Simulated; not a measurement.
Species: C6H12 (charge 0, singlet). SMILES: C=C(C)CCC

Atoms: C1, C2, C3, C4, C5, C6, H7, H8, H9, H10, H11, H12, H13, H14, H15, H16, H17, H18. Bonds: C1-C2, C1-H7, C1-H8, C1-H9, C2-C3, C2-H10, C2-H11, C3-C4, C3-H12, C3-H13, C4-C5, C4-C6, C5-H14, C5-H15, C6-H16, C6-H17, C6-H18.

Optimised bond lengths (Å) and angles (degrees) at several levels: HF/def2-TZVP with the program; SVWN5/def2-TZVP with the program; PBE/def2-TZVP with the program; r2SCAN/def2-TZVP with the program; B3LYP-D3(BJ)/def2-TZVP with the program; PBE0/def2-TZVP with the program; wB97X-V/def2-TZVP with the program.

```tsv
coordinate	HF/def2-TZVP	SVWN5/def2-TZVP	PBE/def2-TZVP	r2SCAN/def2-TZVP	B3LYP-D3(BJ)/def2-TZVP	PBE0/def2-TZVP	wB97X-V/def2-TZVP
C1-C2	1.525	1.507	1.528	1.523	1.526	?	1.526
C1-H7	1.085	1.103	1.101	1.094	1.093	1.094	1.095
C1-H8	1.085	1.101	1.100	1.092	1.091	1.092	1.094
C2-C3	1.532	1.516	1.539	1.533	1.535	?	1.533
C2-H11	1.086	1.106	1.103	1.096	1.094	?	1.097
C3-C4	1.510	1.489	1.510	1.504	1.506	?	1.509
C3-H12	1.089	1.110	1.106	1.100	1.097	?	1.100
C4-C5	1.319	1.331	1.341	1.333	1.331	1.330	1.330
C2-C1-H7	111.2	111.1	111.2	111.0	111.1	111.2	111.0
C2-C1-H8	111.1	112.1	111.5	111.5	111.4	111.5	111.4
H7-C1-H8	107.8	107.6	107.7	107.8	107.8	107.7	107.8
H7-C1-H9	107.7	107.2	107.4	107.5	107.6	107.5	107.6
C1-C2-C3	112.4	112.1	112.5	112.1	112.4	112.4	112.1
```

### Question
Fill in the missing entries.

### Answer

- C1-C2, PBE0/def2-TZVP: 1.519
- C2-C3, PBE0/def2-TZVP: 1.528
- C2-H11, PBE0/def2-TZVP: 1.095
- C3-C4, PBE0/def2-TZVP: 1.502
- C3-H12, PBE0/def2-TZVP: 1.099
